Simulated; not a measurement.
Consider the isomerisation: `F[SiH2]C1[SiH2][SiH2]1` → `F[SiH2][SiH]1C[SiH2]1`.

Isolated molecules relaxed with PBE0-D4/def2-TZVP; ΔE leaves out vibrations. CCSD(T)/CBS is the MP2 limit (def2-TZVPP, def2-QZVPP) plus CCSD(T) − MP2 in def2-TZVPP, frozen cores. Functionals use def2-TZVPP. Each species was taken in one conformer, which may not be the lowest. Close contacts that the SMILES don't draw, and that count in the energies: H···Si 1.63 Å in `F[SiH2]C1[SiH2][SiH2]1`.

```csv
level,ΔE (kJ/mol)
PBE-D4,-21.0
CCSD/CBS(def2),-11.0
```

(1) What does CCSD(T)/CBS give? (Best estimate.)

Largest T1 diagnostic among the species: 0.014.

## Answers

(1) The program gave: -10.1 kJ/mol. The listed levels differ from it by -10.9, -0.9 kJ/mol.

In def2-TZVPP, CCSD(T) changes the Hartree–Fock value by +11.1 kJ/mol (the triples alone add +0.9 kJ/mol) and MP2 changes it by +13.4 kJ/mol. The D4 term adds +6.8 kJ/mol with B3LYP and +3.3 kJ/mol with PBE0; it sums over pairs of atoms, weighted by their polarisabilities, and B3LYP, whose exchange is more repulsive, gets the larger term.

CCSD(T)/CBS has its own doubt, a few kJ/mol and more with outer-core shells, so smaller differences from it don't rank the levels.

B3LYP here is the variant with VWN-RPA as its local correlation; programs differ in this.

Wall-clock times of runs on species here (12 atoms): PBE-D4/def2-TZVPP single point (2 runs), 2.8 s each; MP2/def2-QZVPP single point (2 runs), 25 to 26 s each; PBE0-D4/def2-TZVP relaxation (2 runs), 33 to 34 s each; PBE0-D4/def2-TZVP vibrational analysis, 2.8 min. They ran on 4 threads of AMD EPYC 7B13. The hosts were shared with other jobs. The program was a development build.
